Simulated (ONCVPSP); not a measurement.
LDA (Perdew-Zunger) ONCV dataset for Ni, fully relativistic all-electron reference.

- Element: nickel (Ni)
- Generator: ONCVPSP 4.0.1
- Type: optimised norm-conserving Vanderbilt (ONCV)
- Functional: LDA (Perdew-Zunger)
- Relativity: fully relativistic
- Frozen core: [Ar]
- Valence charge: 10
- Reference configuration: 3d8 4s2
- Partial waves: 4s: rc 2.00 bohr, ncon 4, nbas 9, qcut 2.8 1/bohr, 1 projector; p scattering state at 0.35 Ha: rc 1.55 bohr, ncon 4, nbas 9, qcut 6 1/bohr, 1 projector; 3d: rc 1.25 bohr, ncon 4, nbas 8, qcut 11.6 1/bohr, 1 projector
- Local potential: polynomial inside 1.15 bohr (lpopt 5, dvloc0 0 Ha)
- Core correction: polynomial model core, fcfact 0.3

Open shells are filled in proportion to 2j + 1.

(1) Estimate the cutoffs (Ha) at which the residual kinetic energy of the hardest occupied pseudo-wave falls to 1 and 0.1 mHa per electron.

(2) Does the potential have ghost states?

(3) Which valence shell sets the plane-wave cutoff?

## Answers

(1) 58 Ha and 64 Ha.

(2) Ghosts flagged at negative energy: s at -56.7 eV; no localised positive-energy state flagged. A true bound ghost makes a file unfit for plane-wave use.

(3) 3d: 58 Ha for 1 mHa per electron, against 8 Ha for 4s.

Its largest configuration-test error is -139 meV (3d7 4s0). 1 of 4 tests not solved or not reliable.

Run time: the ONCVPSP run behind this took 2.6 s of wall time on one thread (processor not recorded).
